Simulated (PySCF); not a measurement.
Job file and geometry (Å, from GFN2-xTB) of an NMR shielding run on [C$_{6}$H$_{6}$ClO$_{2}$]-, GIAO PBE0/pcSseg-1 NMR shielding, non-relativistic, gas phase in PySCF; density fitting, a coarse starting grid and PySCF grid level 2 are the driver's defaults:

```
$ OMP_NUM_THREADS=1 python probes_run.py task.json out

{"job": {"kind": "nmr", "xc": "PBE0", "basis": "pcSseg-1"}, "charge": -1, "multiplicity": 1}
O     -2.507448    -0.547407    -1.311269
C     -2.081017     0.199693    -0.432846
O     -2.636334     1.053650     0.256863
C     -0.527801     0.039550    -0.124497
C      0.502680    -0.901899    -0.806690
C      1.237083    -0.113484     0.260169
Cl     2.999319    -0.267703     0.641393
C      0.106191    -0.371324     1.234956
C      0.551202     1.156781    -0.199828
H      0.379526    -1.969286    -0.640570
H      0.752685    -0.689379    -1.843265
H     -0.046318    -1.400107     1.555125
H     -0.008742     0.326059     2.061196
H      0.469168     1.968225     0.519174
H      0.805392     1.524621    -1.191823
```

Q: What does the program print?

A: 
```
coarse grid: 14032 points
cycle   1  E = -841.9535737980  dE =  1.699e+00  |g| = 1.089e+00  |ddm| = 3.715e+00
cycle   2  E = -841.5843473976  dE =  3.692e-01  |g| = 1.784e+00  |ddm| = 3.592e+00
cycle   3  E = -842.1769647232  dE = -5.926e-01  |g| = 1.619e-01  |ddm| = 2.668e+00
cycle   4  E = -842.1821271271  dE = -5.162e-03  |g| = 7.735e-02  |ddm| = 2.538e-01
cycle   5  E = -842.1834296600  dE = -1.303e-03  |g| = 2.547e-02  |ddm| = 1.012e-01
cycle   6  E = -842.1835718713  dE = -1.422e-04  |g| = 5.150e-03  |ddm| = 3.260e-02
cycle   7  E = -842.1835737874  dE = -1.916e-06  |g| = 4.171e-03  |ddm| = 7.947e-03
cycle   8  E = -842.1835769758  dE = -3.188e-06  |g| = 5.482e-04  |ddm| = 3.959e-03
final grid: 133648 points
cycle   9  E = -842.2584117244  dE = -3.748e-05  |g| = 1.282e-02  |ddm| = 5.059e-02
cycle  10  E = -842.2583602632  dE =  5.146e-05  |g| = 2.052e-02  |ddm| = 3.075e-02
cycle  11  E = -842.2584435474  dE = -8.328e-05  |g| = 1.574e-03  |ddm| = 1.983e-02
cycle  12  E = -842.2584440043  dE = -4.569e-07  |g| = 4.101e-04  |ddm| = 1.714e-03
cycle  13  E = -842.2584440328  dE = -2.845e-08  |g| = 2.076e-04  |ddm| = 5.217e-04
cycle  14  E = -842.2584440401  dE = -7.301e-09  |g| = 6.362e-05  |ddm| = 2.234e-04
cycle  15  E = -842.2584440409  dE = -7.715e-10  |g| = 1.229e-05  |ddm| = 6.574e-05
converged SCF energy = -842.2584440409

GIAO shielding tensors (ppm)
atom      isotropic    diamagn.    paramagn.     s11        s22        s33       span
  0 O       -9.626     405.474    -415.100   -211.353    -31.775    214.252    425.605
  1 C       23.203     237.135    -213.933    -70.188     51.776     88.020    158.208
  2 O       15.208     406.236    -391.027   -185.753    -11.443    242.821    428.574
  3 C      148.790     250.290    -101.499    124.812    151.533    170.026     45.214
  4 C      126.846     251.792    -124.946    121.447    129.304    129.787      8.340
  5 C      127.749     246.557    -118.808     99.530    107.020    176.697     77.167
  6 Cl     772.430    1146.831    -374.401    595.173    623.818   1098.299    503.126
  7 C      125.859     251.530    -125.671    122.830    126.282    128.466      5.636
  8 C      125.919     251.567    -125.648    122.763    126.311    128.684      5.921
  9 H       30.231      32.495      -2.264     27.275     28.305     35.112      7.837
 10 H       30.238      32.492      -2.254     27.280     28.330     35.103      7.823
 11 H       30.158      32.272      -2.114     27.226     28.261     34.987      7.760
 12 H       30.002      32.294      -2.292     27.205     27.878     34.923      7.718
 13 H       30.008      32.309      -2.301     27.214     27.872     34.938      7.724
 14 H       30.174      32.287      -2.113     27.237     28.290     34.995      7.758
```

Size and cost of the density-fitted run: 190 basis functions, 55 s wall time on 1 thread of an Arm Neoverse N1, shared host; peak memory 0.92 GiB.
